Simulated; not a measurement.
Reactions of C4H11AlO, SMILES `CC(C)(C)[O][AlH2]`.

Isolated molecules relaxed with PBE0-D4/def2-TZVP; ΔE leaves out vibrations. CBS: MP2 limit from def2 TZ/QZ plus the TZ coupled-cluster correction, frozen cores. This one scheme is used for every species, atoms too. No spin–orbit coupling; open shells (•) take unrestricted orbitals. Spin–orbit coupling would lower the free atoms: a little for Al, C, O. For Ge outer-core shells are correlated without core-valence functions, so the limit isn't a true one: a few kJ/mol of doubt a bond, and 10 to 20 or more in all where bonds break to atoms. Scalar relativity is left out up to krypton. One conformer a species, not always the lowest. Close contacts that the SMILES don't draw, and that count in the energies: Al···F 2.08 Å in `C=C(F)[SiH2][O][AlH2]`.

**Question.** Order these by ΔE at CCSD(T)/CBS, lowest first. (Estimate.)
A. `CC(C)(C)[O][AlH2]` → `C[C](C)C`• + `[O][AlH2]`•
B. `CC(C)(C)[O][AlH2]` → Al• + 4 C• + 11 H• + O•
C. `CC(C)(C)[O][AlH2]` → `CC(C)[O][AlH2]` + `[CH2]` (triplet)
D. `CC(C)(C)[O][AlH2]` + `C[O][Ge][SH]` → `C[O][Ge][S]C` + `CC(C)[O][AlH2]`
E. `CC(C)(C)[O][AlH2]` + `O[Si]O` → `CC(C)(C)O[Si]O` + `[OH][AlH2]`
F. `CC(C)(C)[O][AlH2]` + `N[SiH](O)O` → `CO[SiH](N)O` + `CC(C)[O][AlH2]`
G. `CC(C)(C)[O][AlH2]` + `C=C(F)[SiH2]O` → `C=C(F)[SiH2][O][AlH2]` + `CC(C)(C)O`

**Answer.** G (-49.0 kJ/mol), E (+0.2 kJ/mol), D (+26.8 kJ/mol), F (+75.3 kJ/mol), A (+432.7 kJ/mol), C (+452.6 kJ/mol), B (+6448.7 kJ/mol).

Largest T1 diagnostic: 0.018, for `[O][AlH2]`•.

Wall times of runs on species here (3 to 17 atoms): PBE0-D4/def2-TZVP relaxation (15 runs), 2.4 s to 2.8 min each on 2 to 4 threads, plus one NVIDIA H100 GPU for 2 of the runs; PBE0-D4/def2-TZVP vibrational analysis (10 runs), 1.9 s to 4.1 min each on 2 to 4 threads. They ran on various AMD EPYC, Arm Neoverse and Intel Xeon processors (where recorded). Some hosts and some GPUs were shared, so the times are rough. The program was a development build.
